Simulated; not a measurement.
Values are calculated unless marked as measured or tabulated.
Removal energies from the meitnerium ion Mt39+, [Xe] 4f14 5d(3/2: 2, 5/2: 0), by Delta-SCF beside the eigenvalue of the level emptied. Level of theory: Dirac Kohn-Sham, relativistic LDA (MacDonald-Vosko exchange, VWN5 correlation), spin-unpolarised, spherical densities, finite nucleus; Fermi nuclear charge, rms radius of each element as measured or else 0.836 A^(1/3) + 0.57 fm (a radial shooting solver on a logarithmic mesh with Libxc functionals). Sub-shells are occupied by j as written (lower j first in brackets).

\begin{tabular}{lrrr}
removed from & final configuration & Delta-SCF (eV) & -eigenvalue (eV) \\ \hline
5d3/2 & [Xe] 4f14 5d(3/2: 1, 5/2: 0) & 1398.6 & 1377.0 \\
5p3/2 & [Kr] 4d10 4f14 5s2 5p(1/2: 2, 3/2: 3) 5d(3/2: 2, 5/2: 0) & 1554.0 & 1532.0 \\
5p1/2 & [Kr] 4d10 4f14 5s2 5p(1/2: 1, 3/2: 4) 5d(3/2: 2, 5/2: 0) & 1767.9 & 1743.2 \\
5s1/2 & [Kr] 4d10 4f14 5s1 5p6 5d(3/2: 2, 5/2: 0) & 1869.9 & 1844.9 \\
\end{tabular}

Time and hardware: 5 timed runs behind this took 0.1 s of wall time each, on one thread (processor not recorded).
